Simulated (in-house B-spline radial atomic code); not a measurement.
# Binding energies in Bk¹⁰⁺

NIST's tabulated ground configuration is [Xe] 4f14 5d10 5f5 6s2 6p2; each binding energy is the energy of the ion with one electron taken from that subshell, relaxed, less that of the parent. All numbers are computed (Dirac-Hartree-Fock, average of configuration; Fermi nucleus of rms radius 5.81532 fm) with an all-electron radial atomic-structure program (B-spline basis), not measured. Energies include first-order Breit, QED and recoil terms.

| subshell | X-ray name | binding energy (eV) | -ε (eV) | relaxation (eV) |
| --- | --- | --- | --- | --- |
| 1s | K | 131722 | 132715.8 | 105.7 |
| 2s | L1 | 25438.7 | 25627.3 | 61.6 |
| 3s | M1 | 6726.5 | 6787.5 | 33.5 |
| 3d3/2 | M4 | 4527.6 | 4572.9 | 35.2 |
| 3d5/2 | M5 | 4301.9 | 4342.9 | 34.0 |
| 4s | N1 | 1926.2 | 1947.4 | 14.2 |
| 4d3/2 | N4 | 1130.4 | 1144.9 | 12.8 |
| 4d5/2 | N5 | 1073.7 | 1086.9 | 12.2 |
| 5s | O1 | 572.5 | 578.6 | 4.4 |
| 5d3/2 | O4 | 297.7 | 300.8 | 2.8 |
| 5d5/2 | O5 | 285.6 | 288.3 | 2.6 |
| 6s | P1 | 200.5 | 201.6 | 0.6 |
| 6p | - | 162.9 | 163.5 | 0.4 |
| 5f | - | 157.9 | 159.2 | 1.5 |

Relaxation = -ε minus the binding energy without Breit, QED and recoil terms.

(1) What does it cost to remove two 1s electrons?

## Answers

(1) 265700 eV, which is 2255 eV more than the two single binding energies together.

Run times: 38 timed runs behind this took 2 to 2.9 s of wall time each (median 2.3 s), on one thread (processor not recorded).
